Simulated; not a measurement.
Basis sets compared for Al(CN)3 (AlC3N3). The state is a singlet with charge 0. Geometry PBE-D4/def2-SVP. The program on 4 threads of Arm Neoverse V1 on a shared host; times are rough, and most runs start from earlier orbitals.

Cartesian coordinates in Å:
```
Al 0.000 -0.001 -0.001
C 1.901 0.237 -0.073
N 3.066 0.389 -0.119
C -0.771 -1.705 -0.426
N -1.242 -2.751 -0.685
C -1.131 1.466 0.498
N -1.823 2.365 0.805
```

Binding counts from free atoms (Al doublet, C triplet, N quartet) in the same basis, without a counterpoise term.

```tsv
level	functions	energy (Eh)	HOMO (eV)	LUMO (eV)	binding per atom (eV)	wall time
PBE-D4/def2-SVP	102	-520.2420	-8.98	-4.56	5.62	0.75 s
PBE0-D4/def2-SVP	102	-520.2541	-10.56	-3.86	5.33	1.1 s
```

(1) Estimate the rows for PBE-D4/def2-TZVP (with forces), PBE0-D4/def2-TZVP.

Answers

(1) 
```
                         level  functions  energy (Eh)  HOMO (eV)  LUMO (eV)  binding per atom (eV)  wall time
PBE-D4/def2-TZVP (with forces)        223    -520.6462      -9.22      -4.74                   5.58      2.1 s
             PBE0-D4/def2-TZVP        223    -520.6553     -10.65      -3.99                   5.28      2.7 s
```
